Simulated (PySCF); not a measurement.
Job file and geometry (Å, from GFN2-xTB) of an NMR shielding run on `C[SiH2]/C=C(/C#N)[Se]C`, C$_{5}$H$_{9}$NSeSi, GIAO PBE0/pcSseg-1 NMR shielding, non-relativistic, gas phase (PySCF 2.14.0, density-fitted response routines); density fitting, a coarse starting grid and PySCF grid level 2 are the driver's defaults:

```
$ OMP_NUM_THREADS=1 python probes_run.py task.json out

{"job": {"kind": "nmr", "xc": "PBE0", "basis": "pcSseg-1"}, "charge": 0, "multiplicity": 1}
C     -3.497228    -0.144315     0.056163
Si    -1.723132    -0.806859     0.091959
C     -0.584717     0.662146     0.392211
C      0.752257     0.550403     0.417377
C      1.585303     1.664110     0.624913
N      2.258846     2.579243     0.788873
Se     1.658374    -1.119285     0.162496
C      3.508730    -0.517110     0.336786
H     -3.769541     0.329154     0.994552
H     -4.198250    -0.953182    -0.118467
H     -3.636011     0.586582    -0.734859
H     -1.533751    -1.777570     1.180747
H     -1.360526    -1.419763    -1.195351
H     -0.998180     1.651362     0.546590
H      3.673632    -0.115437     1.334109
H      3.724758     0.236337    -0.417367
H      4.132437    -1.393786     0.178819
```

Problem. What does the program print?

Solution. 
```
coarse grid: 67016 points
cycle   1  E = -2940.6252166321  dE = -2.149e-01  |g| = 8.468e-01  |ddm| = 4.036e+00
cycle   2  E = -2940.4793993793  dE =  1.458e-01  |g| = 1.057e+00  |ddm| = 1.300e+00
cycle   3  E = -2940.6620247914  dE = -1.826e-01  |g| = 4.370e-01  |ddm| = 1.154e+00
cycle   4  E = -2940.7014472554  dE = -3.942e-02  |g| = 1.027e-01  |ddm| = 3.625e-01
cycle   5  E = -2940.7034552723  dE = -2.008e-03  |g| = 3.317e-02  |ddm| = 1.265e-01
cycle   6  E = -2940.7037628332  dE = -3.076e-04  |g| = 1.042e-02  |ddm| = 4.513e-02
cycle   7  E = -2940.7037904281  dE = -2.759e-05  |g| = 2.033e-03  |ddm| = 1.134e-02
cycle   8  E = -2940.7037915398  dE = -1.112e-06  |g| = 7.470e-04  |ddm| = 3.051e-03
final grid: 140384 points
cycle   9  E = -2940.7037699864  dE =  6.508e-08  |g| = 1.042e-03  |ddm| = 2.528e-03
cycle  10  E = -2940.7037696421  dE =  3.443e-07  |g| = 1.619e-03  |ddm| = 2.306e-03
cycle  11  E = -2940.7037702183  dE = -5.763e-07  |g| = 3.424e-04  |ddm| = 1.435e-03
cycle  12  E = -2940.7037702450  dE = -2.662e-08  |g| = 2.992e-05  |ddm| = 2.746e-04
cycle  13  E = -2940.7037702452  dE = -1.914e-10  |g| = 6.731e-06  |ddm| = 2.862e-05
converged SCF energy = -2940.7037702452

GIAO shielding tensors (ppm)
atom      isotropic    diamagn.    paramagn.     s11        s22        s33       span
  0 C      195.225     251.716     -56.491    192.275    193.447    199.953      7.679
  1 Si     407.605     881.382    -473.776    380.575    391.936    450.304     69.729
  2 C       37.467     257.924    -220.457    -80.789     31.779    161.410    242.200
  3 C       44.840     258.527    -213.687    -63.537     65.490    132.569    196.106
  4 C       67.324     260.786    -193.462    -53.756    -39.530    295.258    349.014
  5 N      -52.958     341.814    -394.772   -186.607   -175.001    202.734    389.341
  6 Se    1467.329    2999.381   -1532.053    897.668   1495.964   2008.353   1110.685
  7 C      168.242     247.560     -79.318    148.250    171.517    184.960     36.710
  8 H       31.337      29.393       1.945     26.747     28.783     38.482     11.736
  9 H       31.544      27.243       4.301     26.582     28.320     39.731     13.149
 10 H       31.339      30.213       1.126     26.746     28.853     38.417     11.671
 11 H       27.228      29.976      -2.748     22.999     27.712     30.973      7.974
 12 H       27.218      30.271      -3.053     22.899     28.073     30.681      7.783
 13 H       24.521      33.245      -8.724     21.257     22.932     29.376      8.119
 14 H       28.891      28.620       0.271     23.571     26.307     36.794     13.223
 15 H       28.892      29.314      -0.422     23.632     26.442     36.603     12.971
 16 H       29.767      27.622       2.145     24.062     26.493     38.748     14.686
```

Relativistic effects, spin–orbit coupling among them, are left out; they matter for Se and for the light atoms bonded to it.

Size and cost of the density-fitted run: 212 basis functions, 110 s wall time on 1 thread of an Arm Neoverse N1, shared host; peak memory 0.97 GiB.
